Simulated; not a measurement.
Input:

Input:
```yaml
crystal:
  periodic: [false, false, false]
  atoms:
    - {symbol: Tl, position_ang: [-0.00000000, -0.00000000, -0.47480352]}
    - {symbol: Cl, position_ang: [0.00000000, 0.00000000, 2.26229912]}
basis:
  gaussian:
    orbitals: def2-TZVPD
hamiltonian:
  xc: {name: LC-wPBE}
total_charge: -1
magnetization: {spin_polarized: true, initial_magnetization: 1}
output: {forces: true}
```

Question: Which total energy does the run end on?

Answer: -632.71634 Eh (LC-wPBE/def2-TZVPD). The basis has 102 functions.
